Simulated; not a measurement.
A set of 12 reactions (ligand exchange), with CCSD(T)/CBS values in kJ/mol:

```tsv
reaction	ΔE
`CO[SiH2][SeH]` + `CC(=O)O` → `CO[SiH2]OC(C)=O` + H₂Se	-34.7
`F[SiH](F)[Si](F)(F)F` + `[CH3][AlH][OH]` → `[CH3][AlH][O][SiH](F)F` + `F[SiH](F)F`	-189.6
`NC([SiH3])N[SiH3]` + `CC(N)S` → `CC(S)N[SiH3]` + `NCN[SiH3]`	-82.5
`[BH2][GeH2][C](C)=N` + `CCNC` → `BN(C)CC` + `C[C](=N)[GeH3]`	-165.1
`C/C(Cl)=N\[SiH3]` + `[OH][SnH2][Cl]` → `[SiH3][O][SnH2][Cl]` + `CC(=N)Cl`	-73.5
`SC[O][SnH3]` + `N[SiH3]` → `[SiH3][NH][SnH3]` + `OCS`	31.8
`C=C[SiH2][SiH2]Cl` + `C=CCN` → `C=CCN[SiH2]Cl` + `C=C[SiH3]`	-74.8
`C[BH][AlH][OH]` + `FCS` → `CBSCF` + `[OH][AlH2]`	-133.8
`C[NH][GeH2][Cl]` + HI → `[Cl][GeH2][I]` + CH₃NH₂	-60.6
`F[SiH](Cl)[GeH3]` + `N=C=O` → `O=C=[N][GeH3]` + `F[SiH2]Cl`	-31.6
`F[SiH2][NH][AlH2]` + `F/C=C\S` → `F/C=C/[S][AlH2]` + `N[SiH2]F`	0.6
`C[NH][GaH][CH3]` + HCl → `[CH3][GaH][Cl]` + CH₃NH₂	-77.2
```

Program: an electronic-structure code. Geometries: PBE0-D4/def2-TZVP. ΔE: electronic, gas phase. CCSD(T)/CBS is the MP2 limit (def2-TZVPP, def2-QZVPP) plus CCSD(T) − MP2 in def2-TZVPP, frozen cores. This one scheme is used for every species. Double bonds are as drawn, so ΔE can hold a change between cis and trans. DFT in def2-TZVPP. B3LYP here is the variant with VWN-RPA as its local correlation; programs differ in this. Elements past krypton have def2 core potentials. For Ga, Ge, I, Se, Sn outer-core shells are correlated without core-valence functions, which leaves a few kJ/mol of doubt a bond. Scalar relativity is left out up to krypton. Each species was taken in one conformer, which may not be the lowest.

Question: Give the mean, mean absolute and largest difference (level minus CCSD(T)/CBS, kJ/mol) for: PBE0-D4, B3LYP-D4, B2PLYP, PBE, r2SCAN, B3LYP, CCSD/def2-TZVPP, CCSD(T)/def2-TZVPP, HF/def2-QZVPP, MP2/def2-QZVPP, SCS-MP2/def2-QZVPP, HF/CBS(def2), MP2/CBS(def2), CCSD/CBS(def2). (Estimate.)

Answer: The calculation gave: 
```csv
level,mean,mean absolute,largest
PBE0-D4,3.8,8.2,20.2
B3LYP-D4,1.6,4.0,10.2
B2PLYP,-1.4,3.4,-6.9
PBE,8.4,11.8,34.2
r2SCAN,1.2,5.0,8.9
B3LYP,0.9,4.5,-11.5
CCSD/def2-TZVPP,-1.6,4.4,-8.4
CCSD(T)/def2-TZVPP,-0.7,2.6,7.6
HF/def2-QZVPP,-10.7,16.3,-32.6
MP2/def2-QZVPP,-4.1,4.8,-10.0
SCS-MP2/def2-QZVPP,-4.3,4.9,-15.2
HF/CBS(def2),-10.8,16.4,-32.7
MP2/CBS(def2),-3.6,5.0,-10.0
CCSD/CBS(def2),-0.9,2.6,-3.9
```

The largest T1 diagnostic in the set is 0.018, for `N=C=O` (customary mark 0.02).

CCSD(T)/CBS is a level of theory with its own doubt, and the functionals carry their triple-zeta basis error, so these figures describe this set and don't rank the functionals.

Wall times of runs on species here (2 to 15 atoms): PBE0-D4/def2-TZVPP single point (47 runs), 0.2 to 17 s each on 2 to 4 threads, plus one NVIDIA H100 GPU for 4 of the runs; CCSD(T)/def2-QZVPP single point (9 runs), 0.95 to 49 s each on 2 to 4 threads, plus one NVIDIA H100 GPU for 3 of the runs; PBE0-D4/def2-TZVP relaxation (47 runs), 0.65 s to 2 min each on 2 to 4 threads, plus one NVIDIA H100 GPU for 4 of the runs; PBE0-D4/def2-TZVP vibrational analysis (36 runs), 1.5 s to 17 min each on 2 to 4 threads. They ran on various AMD EPYC, Arm Neoverse and Intel Xeon processors (where recorded). Some hosts and some GPUs were shared, and the program was a development build.
